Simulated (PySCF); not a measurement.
A side-by-side comparison of computed properties.

First species: C3H10F2OSi2.
SMILES: `CCO[Si](F)(F)C[SiH3]`

Second species: C4H10FNSi.
Cartesian coordinates in Å at the GFN2-xTB level; atoms count from 1:
```
atom  x, y, z in Å
C1    -0.8342    1.3963   -0.0807
N2    -0.7708   -0.0397    0.0290
Si3   -2.1856   -0.9937    0.2236
C4     0.4747   -0.5806   -0.4637
C5     1.6064   -0.2587    0.4698
C6     2.7718    0.2436    0.1099
F7     3.0745    0.5136   -1.1744
H8     0.0208    1.8533    0.4251
H9    -0.8223    1.7207   -1.1287
H10   -1.7486    1.7588    0.3813
H11   -3.0009   -1.1618   -0.9919
H12   -1.7054   -2.3021    0.6662
H13   -2.9850   -0.3105    1.2406
H14    0.3796   -1.6674   -0.5336
H15    0.7003   -0.1931   -1.4663
H16    1.4225   -0.4472    1.5158
H17    3.5950    0.4804    0.7681
```

Levels: PBE0/pcSseg-1 for dipole moment, HOMO energy, LUMO energy and HOMO–LUMO gap; GFN2-xTB for rotational constant A and rotational constant C. Geometries: GFN2-xTB. Each structure is a single optimised conformer of the isolated species, non-relativistic unless stated. Electronic properties by PySCF.

Dipoles, sizes and rotational constants follow the conformer. The torsions of the flexible species, by atom-mapped SMILES:
- `[CH3:1][CH2:2][O:3][Si:4]([F:5])([F:6])[CH2:7][SiH3:8]`: C1–C2–O3–Si4 180°, C2–O3–Si4–F5 55°, O3–Si4–C7–Si8 180°
- `[CH3:1][N:2]([SiH3:3])[CH2:4]/[CH:5]=[CH:6]\[F:7]`: C1–N2–C4–C5 72°, N2–C4–C5–C6 -132°

| property | column X | column Y |
| --- | --- | --- |
| dipole moment | 0.96 D | 2.22 D |
| HOMO energy | -6.42 eV | -8.87 eV |
| LUMO energy | 0.23 eV | 0.64 eV |
| HOMO–LUMO gap | 6.65 eV | 9.51 eV |
| rotational constant A | 5.291 GHz | 2.895 GHz |
| rotational constant C | 0.872 GHz | 0.634 GHz |

Question: Which column belongs to which species?

Answer: Column X is the second species and column Y the first. The first has 18 atoms and 82 electrons, the second 17 and 64.

Question: How does each property change from the first species to the second?

Answer: dipole moment -1.26 D; HOMO energy +2.45 eV; LUMO energy -0.41 eV; HOMO–LUMO gap -2.86 eV; rotational constant A +2.396 GHz; rotational constant C +0.238 GHz.

On the first: The dipole equals about 7.4 × 10⁻³⁰ C·m (1 D = 3.33564 × 10⁻³⁰ C·m).

On the second: The dipole equals about 3.2 × 10⁻³⁰ C·m (1 D = 3.33564 × 10⁻³⁰ C·m).

Timing: of two timed runs behind this (PBE0/pcSseg-1 NMR shielding; inputs of 17 to 18 atoms), the shorter took 46 s of wall time and the longer 58 s, on one thread of Arm Neoverse N1. The hosts were shared, so the times are rough.
